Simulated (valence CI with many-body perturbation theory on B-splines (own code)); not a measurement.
Results of a calculation; reference values are marked as such.
**Level structure of U⁹⁺**

Level of theory: relativistic CI+MBPT: five valence electrons over a frozen Dirac-Fock core [Xe] 4f14 5d10, a basis of 7 s, 7 p, 7 d, 7 f, 4 g, 2 h functions for each j, with the one-electron correlation potential Σ1, the two-electron term Σ2, the three-electron term Σ3, Breit, model QED; selected CI, second order for the rest, scaled by the run's own slope (own B-spline code, finite nucleus).

No measured levels were compared; by estimate levels hold to about 250 cm⁻¹ or 0.2 % of their energy and the worst to 1 %, as in measured heavy ions of charge 2 to 7; those with d or f electrons hold less well. Among the levels kept, up to 1800 cm⁻¹ of a level comes from second order outside the variational space, and about a tenth of that is noise between levels of different J, which matters for small intervals.

Levels 1 to 45 of 233, with energies above the lowest level, (6s^2 6p1/2^2 6p3/2) J=3/2. "Leading %" is the weight of the configuration and term that name the level; weights of strongly mixed levels are sums over their largest components and can fall short, so below about 35 % the name and the second component can differ from the true leading terms, or belong to a minority configuration. In the jj column 3d3/2^4 stands for four electrons in 3d with j = 3/2.

```csv
No.,Configuration,Term,J,E (cm⁻¹),Leading %,Leading jj,g
1,6s2 6p3,2P°,3/2,0.0,43,6s^2 6p1/2^2 6p3/2 (97 %),1.395
2,5f 6s2 6p2,4G°,5/2,59314,34,5f5/2 6s^2 6p1/2^2 (95 %),0.854
3,5f 6s2 6p2,2F°,7/2,72038,29,5f7/2 6s^2 6p1/2^2 (96 %),1.148
4,6s2 6p3,4S°,3/2,91422,51,6s^2 6p1/2 6p3/2^2 (95 %),1.433
5,6s2 6p3,2D°,5/2,101290,91,6s^2 6p1/2 6p3/2^2 (91 %),1.178
6,6s2 6p3,2P°,1/2,115110,94,6s^2 6p1/2 6p3/2^2 (94 %),0.662
7,5f 6s2 6p2,2G°,7/2,148440,51,5f5/2 6s^2 6p1/2 6p3/2 (95 %),0.938
8,5f 6s2 6p2,4G°,5/2,150550,43,5f5/2 6s^2 6p1/2 6p3/2 (94 %),0.921
9,5f 6s2 6p2,4F°,3/2,155040,64,5f5/2 6s^2 6p1/2 6p3/2 (97 %),0.614
10,5f 6s2 6p2,4G°,9/2,157850,51,5f5/2 6s^2 6p1/2 6p3/2 (66 %),1.083
11,5f 6s2 6p2,4D°,7/2,158470,48,5f7/2 6s^2 6p1/2 6p3/2 (65 %),1.200
12,5f 6s2 6p2,4F°,9/2,161720,49,5f7/2 6s^2 6p1/2 6p3/2 (88 %),1.224
13,5f 6s2 6p2,2D°,5/2,163110,32,5f7/2 6s^2 6p1/2 6p3/2 (72 %),1.073
14,5f 6s2 6p2,4D°,5/2,164520,39,5f5/2 6s^2 6p1/2 6p3/2 (71 %),1.142
15,5f 6s2 6p2,2D°,3/2,166350,40,5f5/2 6s^2 6p1/2 6p3/2 (89 %),0.984
16,5f 6s2 6p2,2F°,7/2,168130,42,5f7/2 6s^2 6p1/2 6p3/2 (75 %),1.118
17,5f 6s2 6p2,2H°,11/2,169980,54,5f7/2 6s^2 6p1/2 6p3/2 (95 %),1.170
18,5f 6s2 6p2,2F°,7/2,171640,53,5f7/2 6s^2 6p1/2 6p3/2 (50 %),1.072
19,5f 6s2 6p2,4D°,1/2,171660,48,5f5/2 6s^2 6p1/2 6p3/2 (91 %),0.337
20,5f 6s2 6p2,2G°,9/2,173360,58,5f7/2 6s^2 6p1/2 6p3/2 (75 %),1.063
21,5f 6s2 6p2,2D°,3/2,180110,48,5f7/2 6s^2 6p1/2 6p3/2 (89 %),1.029
22,5f 6s2 6p2,2F°,5/2,180650,50,5f7/2 6s^2 6p1/2 6p3/2 (93 %),0.978
23,6s2 6p3,2P°,3/2,211980,49,6s^2 6p3/2^3 (90 %),1.269
24,5f2 6s2 6p,4I°,9/2,216100,61,5f5/2^2 6s^2 6p1/2 (93 %),0.809
25,5f2 6s2 6p,4G°,5/2,225280,67,5f5/2^2 6s^2 6p1/2 (79 %),0.683
26,5f2 6s2 6p,4I°,11/2,227730,54,5f5/2 5f7/2 6s^2 6p1/2 (97 %),1.004
27,5f2 6s2 6p,4H°,7/2,228440,36,5f5/2^2 6s^2 6p1/2 (52 %),0.849
28,5f2 6s2 6p,2G°,9/2,229080,28,5f5/2 5f7/2 6s^2 6p1/2 (95 %),1.046
29,5f2 6s2 6p,2D°,3/2,230770,40,5f5/2^2 6s^2 6p1/2 (65 %),0.702
30,5f2 6s2 6p,4G°,7/2,231410,36,5f5/2 5f7/2 6s^2 6p1/2 (58 %),1.015
31,5f2 6s2 6p,4F°,5/2,233800,30,5f5/2 5f7/2 6s^2 6p1/2 (86 %),1.146
32,5f2 6s2 6p,4G°,11/2,237310,54,5f7/2^2 6s^2 6p1/2 (75 %),1.198
33,5f2 6s2 6p,2I°,13/2,237820,35,5f5/2 5f7/2 6s^2 6p1/2 (51 %),1.112
34,5f2 6s2 6p,4G°,9/2,237830,29,5f5/2 5f7/2 6s^2 6p1/2 (91 %),1.079
35,6s2 6p2 6d,4F,3/2,238870,35,6s^2 6p1/2^2 6d3/2 (92 %),0.801
36,5f2 6s2 6p,4D°,7/2,241140,40,5f5/2 5f7/2 6s^2 6p1/2 (79 %),1.220
37,5f2 6s2 6p,4D°,3/2,243410,29,5f5/2 5f7/2 6s^2 6p1/2 (71 %),1.228
38,5f2 6s2 6p,2F°,7/2,244520,36,5f7/2^2 6s^2 6p1/2 (84 %),1.107
39,5f2 6s2 6p,4P°,1/2,244540,45,5f5/2 5f7/2 6s^2 6p1/2 (50 %),2.108
40,5f2 6s2 6p,4D°,1/2,244940,78,5f5/2 5f7/2 6s^2 6p1/2 (47 %),0.253
41,5f2 6s2 6p,2H°,9/2,247220,36,5f7/2^2 6s^2 6p1/2 (94 %),1.065
42,5f2 6s2 6p,2F°,5/2,247650,34,5f5/2 5f7/2 6s^2 6p1/2 (80 %),1.075
43,5f2 6s2 6p,2K°,13/2,251370,53,5f7/2^2 6s^2 6p1/2 (50 %),1.009
44,6s 6p4,4P,5/2,251530,45,6s 6p1/2^2 6p3/2^2 (58 %),1.417
45,5f2 6s2 6p,2H°,11/2,251550,44,5f5/2 5f7/2 6s^2 6p1/2 (67 %),1.028
```

Where two levels of one J and parity lie close, their mixing, g and order are uncertain.

The ionisation energy to 6s2 6p2 3P_0 of the next ion comes out as 130.98 eV (NIST: 128.9 ± 2.2 eV (theoretical)). All 233 levels together are meant to be complete up to 427270 cm⁻¹.

The calculation behind this took 28 min of wall time on one thread of Intel Xeon at 2.3 GHz. The host was shared, so the time is rough.
